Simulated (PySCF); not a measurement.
Precursor series Ti NH2-CH3. Gas-phase values, no solvent. One relaxed conformer stands for each flexible species; it need not be the lowest.

The LUMO from two functionals at the same geometries (TPSS-D3(BJ)/def2-SVP), both in PySCF: PBE-D3(BJ)/def2-TZVP and TPSSh-D3(BJ)/def2-TZVP. 

```json
[
 {"species": "0 of 4 NH2 replaced by CH3 ([Ti(NH2)4])", "PBE-D3(BJ)/def2-TZVP (eV)": "-1.72", "TPSSh-D3(BJ)/def2-TZVP (eV)": "-1.25"},
 {"species": "1 of 4 NH2 replaced by CH3 ([Ti(NH2)3(CH3)])", "PBE-D3(BJ)/def2-TZVP (eV)": "-1.88", "TPSSh-D3(BJ)/def2-TZVP (eV)": "-1.37"},
 {"species": "3 of 4 NH2 replaced by CH3", "PBE-D3(BJ)/def2-TZVP (eV)": "-2.65", "TPSSh-D3(BJ)/def2-TZVP (eV)": "-2.00"},
 {"species": "4 of 4 NH2 replaced by CH3 ([Ti(CH3)4])", "PBE-D3(BJ)/def2-TZVP (eV)": "-2.69", "TPSSh-D3(BJ)/def2-TZVP (eV)": "-2.03"}
]
```

Over these rows, drawn at random from the members with no instability flagged (it was tested for open shells, ions and some series alone), PBE minus TPSSh-D3(BJ): mean -0.57 eV, from -0.67 eV to -0.48 eV.
